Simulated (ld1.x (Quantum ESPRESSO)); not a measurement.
Pseudopotential generation for Rb: ultrasoft, LDA (PZ), non-relativistic.

ld1.x (Quantum ESPRESSO) 7.5 input, shortened:

```
&input
   title='Rb', zed=37., rel=0, dft='PZ', iswitch=3,
   config='[Kr] 4d-2 5s1 5p0'
 /
 &inputp
   pseudotype=3, tm=.true., lloc=2,
   nlcc=.true., new_core_ps=.true.,
   which_augfun='PSQ', rmatch_augfun_nc=.true.
 /
5
4S  1  0   2.00   0.00  1.95  2.20  0.0
5S  2  0   1.00   0.00  1.95  2.20  0.0
4P  2  1   6.00   0.00  2.35  3.05  0.0
5P  3  1   0.00   0.00  2.35  3.05  0.0
4D  3  2  -2.00   0.35  2.75  2.75  0.0
 &test
   configts(1)='4s2 4p6 5s1 5p0'
 /
```

Question: Is the overlap operator S = 1 + Σ q|β⟩⟨β| positive definite (Bessel basis up to 400 Ry)?

Answer: No: its lowest eigenvalue is -0.483, in the p channel, so the generalised eigenproblem breaks down once the basis is large enough.

Its largest configuration-test error is -14 meV (4s2 4p6 5s0 5p0). Test run stopped at test 4 of 7 (negative rho).

The ghost test of this file was not conclusive. Its overlap operator is not positive definite in a basis up to 400 Ry (lowest eigenvalue p -0.48), so the file is unfit for use: the generalised eigenproblem breaks down once the basis is large enough, and its test numbers describe a broken file.

Run time: the calculation behind this took 0.8 s of wall time on one thread (processor not recorded).
